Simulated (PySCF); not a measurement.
[Sm(CH3)3]−: from a saddle point downhill

PySCF 2.14.0, RKS PBE0, Sm lcecp-0-SVP with ECP52, C def2-SVP, H def2-SVP; non-relativistic Hamiltonian with scalar-relativistic core potentials where named; density fitting; no spin-orbit coupling. Relaxed within the symmetry of its start, the geometry (C3h) is

```xyz
13

Sm    0.0000    0.0000    0.0000
C     2.7227   -0.0051    0.0000
H     3.1743    0.5101   -0.8784
H     3.1743    0.5101    0.8784
H     3.1833   -1.0186    0.0000
C    -1.3569    2.3605    0.0000
H    -2.0289    2.4940   -0.8784
H    -2.0289    2.4940    0.8784
H    -0.7095    3.2661    0.0000
C    -1.3658   -2.3554    0.0000
H    -1.1454   -3.0041   -0.8784
H    -1.1454   -3.0041    0.8784
H    -2.4738   -2.2475    0.0000
```

and its lowest harmonic modes are -57, -55, -55, 39, 64, 64 cm⁻¹ (negative: unstable). It was moved along the lowest mode and relaxed again, within the group C3 that the move left.

(1) Where does it end, and how much lower?

(2) How do the contacts change?

(3) Is the end a minimum?

An lcecp potential fixes the number of 4f electrons, so in runs with it no electron can move into or out of that shell.

State: singlet in the valence, with the 4f electrons in the core potential.

Answers

(1) In C3, 0.000 eV lower, after 4 steps:
```xyz
13

Sm    0.0000    0.0000   -0.0052
C     2.7235   -0.0044    0.0004
H     3.1857    0.7019   -0.7263
H     3.1620    0.2891    0.9820
H     3.1861   -0.9910   -0.2280
C    -1.3579    2.3608    0.0004
H    -2.2007    2.4080   -0.7263
H    -1.8314    2.5939    0.9820
H    -0.7348    3.2547   -0.2280
C    -1.3656   -2.3564    0.0004
H    -0.9850   -3.1098   -0.7263
H    -1.3307   -2.8829    0.9820
H    -2.4513   -2.2637   -0.2280
```

(2) 
| contact | saddle (Å) | end (Å) |
| --- | --- | --- |
| Sm1–C2 (CH3) | 2.723 | 2.724 |
| Sm1–C6 (CH3) | 2.723 | 2.724 |
| Sm1–C10 (CH3) | 2.723 | 2.724 |


(3) Probably not: 3 of the modes stay unstable (below −25 cm⁻¹), though so soft as to be near the noise; lowest modes -38, -38, -38, 40, 64, 64 cm⁻¹.

Timing: 4 timed runs behind this (inputs of 13 atoms) took 25 s to 2.4 min of wall time each, on 2 threads of Arm Neoverse V1. The hosts were shared with other jobs.
